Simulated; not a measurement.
The numbers below are computed, except where a source is named.
Task: Species: Ts. Configuration: [Rn] 5f14 6d10 7s2 7p5 (a chosen configuration; the ground configuration is not known). Code: a radial shooting solver on a logarithmic mesh with Libxc functionals. Model: Dirac Kohn-Sham, PBE, spin-unpolarised, spherical densities, point nucleus; open shells are shared between the two j in proportion to 2j + 1.

Spin-orbit splittings of the eigenvalues, e(l+1/2) - e(l-1/2), with zeta = 2 splitting/(2l+1) and mean radii in bohr:

shell  occ.  splitting (eV)  zeta (eV)  <r> j=l-1/2  <r> j=l+1/2
2p        6           14180       9455      0.02787      0.04239
3p        6            3463       2309      0.09003       0.1159
3d       10           547.1      218.8      0.09854       0.1053
4p        6            1002      667.9       0.2056       0.2523
4d       10           150.8      60.34       0.2431       0.2549
4f       14           45.02      12.86       0.2338       0.2393
5p        6           296.2      197.5       0.4183       0.5074
5d       10           39.84      15.93       0.5310       0.5558
5f       14           9.125      2.607       0.6204       0.6348
6p        6           69.26      46.17       0.8656        1.082
6d       10           6.220      2.488        1.310        1.397
7p        5               ?          ?        2.201        3.157

Estimate the 7p splitting.

Result: 7.824 eV (zeta = 5.216 eV).

The calculation behind this took 0.29 s on one thread (processor not recorded).
